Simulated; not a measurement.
Relaxations of different proposals for one formula. Cl2HSi, drawn as Cl[SiH]Cl. Multiplicity 2 throughout.

Atoms are numbered as in this geometry, which each start damages in one way:

```xyz
4

Cl    -1.6533    -0.8447    -0.1039
Si     0.0047     0.1836     0.4297
Cl     1.6577    -0.8369    -0.1334
H     -0.0092     1.4980    -0.1924
```
Charge 0, spin multiplicity 2.

A. positions of Cl1 and Si2 exchanged
B. bond Si2-Cl3 stretched by 0.5 A
C. all coordinates scaled by 0.88
D. all coordinates scaled by 1.25

### Question
Which candidates end with the intended bonds (PBE0/def2-TZVP, unrestricted)?

### Answer
B, C, D. The others end as: A → complex of ClSi + ClH (closest contact Cl···H 2.5 Å).

|  | first stationary point | ΔE (kcal/mol) |
|---|---|---|
| A | minimum of the loosely bound pieces | 50.4 |
| B | minimum | 0.0 |
| C | minimum | 0.0 |
| D | minimum | 0.0 |

ΔE is the electronic energy of the final structure above the lowest one found. Bonds are judged by distance (1.2 times the sum of covalent radii, 1.32 for bridging hydrogen, 1.5 where pieces are held stiffly; atoms across a flat four-ring of two O, N, S or halogen bridges, and doubly bridged s-block atoms, are not joined). These are local relaxations, not a global search.
A: Which piece holds the spin is not read from the run.
A: Distances between the pieces and their soft modes are only loosely converged.
